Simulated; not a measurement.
Values are calculated unless marked as measured or tabulated.
All-electron atom: neutral niobium in [Kr] 4d4 5s1. Level of theory: Dirac Kohn-Sham, PBE, spin-unpolarised, spherical densities, finite nucleus; open shells are shared between the two j in proportion to 2j + 1; Fermi nuclear charge, rms radius 4.324 fm (a radial shooting solver on a logarithmic mesh with Libxc functionals).

Radial electron density D(r) = 4 pi r^2 rho(r):

r (bohr),D(r) (e/bohr)
0.006094,15.88
0.007095,19.56
0.008194,23.53
0.009463,27.93
0.01102,32.90
0.01272,37.71
0.01469,42.34
0.01697,46.45
0.01975,49.80
0.02281,51.67
0.02635,52.05
0.03067,50.88
0.03542,48.65
0.04091,46.08
0.04763,44.14
0.055,44.11
0.06352,46.48
0.07336,51.12
0.0854,57.18
0.09863,61.93
0.1139,63.55
0.1326,60.53
0.1531,53.84
0.1769,45.97
0.2059,40.09
0.2378,39.18
0.2746,42.38
0.3171,46.57
0.3692,47.68
0.4264,43.22
0.4924,34.27
0.5733,23.51
0.6621,15.59
0.7646,11.45
0.8901,10.36
1.028,10.43
1.187,9.937
1.371,8.423
1.596,6.216
1.843,4.252
2.129,2.800
2.478,1.837
2.862,1.289
3.306,0.9212
3.848,0.6239
4.444,0.3979
5.133,0.2280
5.928,0.1152
6.901,0.04801
7.969,0.01758
9.204,0.005261
10.71,0.001149
12.37,0.0002097

D(r) has 4 maxima, at r = 0.0255, 0.112, 0.355, 1.02 bohr, and minima at 0.0516, 0.227, 0.904 bohr, inside which lie 2.07, 11.07, 29.42 electrons.

The run behind this took 0.18 s on one thread (processor not recorded).
